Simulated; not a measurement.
Program: an electronic-structure code.

Input file:

```yaml
crystal:
  lattice:
    - [7.806832, 0.0, 0.0]
    - [0.0, 7.806832, 0.0]
    - [0.0, 0.0, 7.806832]
  atoms:
    - { symbol: O, position: [0.23013851, 0.28578334, 0.5233781] }
    - { symbol: C, position: [0.17589686, 0.24298745, 0.38880012] }
    - { symbol: H, position: [0.13104806, 0.33512782, 0.28547245] }
    - { symbol: H, position: [0.17289069, 0.09745119, 0.35530612] }
    - { symbol: O, position: [0.50601056, 0.78140819, 0.36635126] }
    - { symbol: C, position: [0.57750317, 0.78430431, 0.22774553] }
    - { symbol: H, position: [0.54698994, 0.87949248, 0.13532151] }
    - { symbol: H, position: [0.69762572, 0.70796182, 0.205489] }
    - { symbol: O, position: [-0.08002444, 0.0690214, 0.93401954] }
    - { symbol: C, position: [0.07125163, 0.08962646, 0.90572663] }
    - { symbol: H, position: [0.12425731, 0.05070905, 0.77880494] }
    - { symbol: H, position: [0.15950713, 0.14355838, 1.01016143] }
    - { symbol: O, position: [0.6060424, 0.53488991, 0.870623] }
    - { symbol: C, position: [0.50976815, 0.43789756, 0.80737187] }
    - { symbol: H, position: [0.36983116, 0.43759941, 0.83556889] }
    - { symbol: H, position: [0.55940661, 0.30984207, 0.75255066] }
    - { symbol: O, position: [0.84763882, 0.37160662, 0.46932007] }
    - { symbol: C, position: [0.74768541, 0.25559204, 0.45045288] }
    - { symbol: H, position: [0.61248336, 0.25587356, 0.48597039] }
    - { symbol: H, position: [0.7887414, 0.13483889, 0.36918659] }
    - { symbol: O, position: [0.48109143, -0.00938578, 0.84900343] }
    - { symbol: C, position: [0.56516745, -0.03340926, 0.72278679] }
    - { symbol: H, position: [0.52293267, -0.07940442, 0.59028322] }
    - { symbol: H, position: [0.69880424, 0.00864657, 0.7355157] }
basis:
  ecutwfc: 420.0
kpoints:
  mp_grid: { grid: [1, 1, 1] }
hamiltonian:
  xc: pbe
scf:
  occupations: { method: fermi_dirac, width: 0.05 }
  lower_state_search: "off"
  max_iter: 55
md:
  timestep: 0.75
  n_steps: 25
  ensemble: nvt_langevin
  temperature: 300.0
  initial_velocities: maxwell_boltzmann
  seed: 63044
  friction: 0.01
  dt: 0.5
```

Launched with:

```bash
$ dft run input.yaml --threads 1 --pin off --max-ram 3072MiB --backend cpu --events-out ev --progress --plain --runs-dir out
```

Question: What happens when this is run?

Answer: The input was rejected before any iteration.

```
Error: YAML parse error: error: line 49 column 3: unknown field `dt`, expected one of timestep, n_steps, ensemble, temperature, temperature_schedule, friction, pressure, stress_2d, fix_cell, beads, quantum_up_to, nose_hoover, initial_velocities, initial_site_velocities, seed, constraints, density_extrapolation, masses
  --> <input>:49:3
   |
47 |   seed: 63044
48 |   friction: 0.01
49 |   dt: 0.5
   |   ^ unknown field `dt`, expected one of timestep, n_steps, ensemble, temperature, temperature_schedule, friction, pressure, stress_2d, fix_cell, beads, quantum_up_to, nose_hoover, initial_velocities, initial_site_velocities, seed, constraints, density_extrapolation, masses
50 | checkpoint: { write: ck, compress: false, write_wavefunctions: fals…
```

Run time: the PBE dynamics run behind this (24 atoms in its input) lasted 0.02 s of wall time on one thread of Arm Neoverse V2. The host was shared, so the time is rough. The program was a development build.
